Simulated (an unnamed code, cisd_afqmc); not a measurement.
System: InI2, charge 1, singlet. InI2+ (SMILES [I][In+][I]).
B3LYP-D3(BJ)/def2-TZVP minimum from the unnamed code:
```xyz
3

In     0.0000     0.0000     0.0000
I      0.0000     0.0000     2.5675
I      0.0000     0.0000    -2.5675
```
Charge +1, spin multiplicity 1.

Total energies in def2-SVP, 16 correlated electrons, 27 frozen orbitals. Radicals and triplets start from unrestricted determinants; spin-orbit coupling is neglected. Cores are frozen in correlated methods (noble-gas shells, and filled d and f shells in the p block). Past Kr the def2 sets carry scalar-relativistic core potentials. The Monte Carlo rows (phaseless AFQMC, CISD trial, step 0.005/hartree) carry one-sigma bars that omit the constraint's bias. Outlying blocks are dropped, and bars are widened where a walk drifts. Over all cases where full CI ran beside it in this data, AFQMC minus full CI had a median of +0.1 mEh and passed +0.4 mEh in a tenth of the cases. Spin-orbit terms, left out, reach several kcal/mol for Br and I, and more for heavier atoms. The spin of I2In+ ([I][In+][I], singlet) was assumed, and the state is the lowest solution found for it.

The bar of a AFQMC/CISD walk is widened from 0.39 mEh to the one in the table, since its error had not levelled off in the blocking analysis, or few joins of blocks were possible.

```json
[
 {"method": "HF", "program": "unnamed code", "energy (Eh)": "-782.36491", "minus CCSDT(Q) (mEh)": "257.15"},
 {"method": "MP2", "program": "unnamed code", "energy (Eh)": "-782.59050", "minus CCSDT(Q) (mEh)": "31.56"},
 {"method": "CCSD", "program": "unnamed code", "energy (Eh)": "-782.61293", "minus CCSDT(Q) (mEh)": "9.13"},
 {"method": "CCSD(T)", "program": "unnamed code", "energy (Eh)": "-782.62049", "minus CCSDT(Q) (mEh)": "1.57"},
 {"method": "CCSDT(Q)", "program": "unnamed code", "energy (Eh)": "-782.62206", "minus CCSDT(Q) (mEh)": "0.00"},
 {"method": "AFQMC/CISD", "program": "cisd_afqmc", "energy (Eh)": "-782.6220 ± 0.0006", "minus CCSDT(Q) (mEh)": "0.1 ± 0.6"}
]
```

Rough core times of the unnamed code's runs on a shared machine: CCSD(T) under 20 s, CCSDT(Q) 60 s.
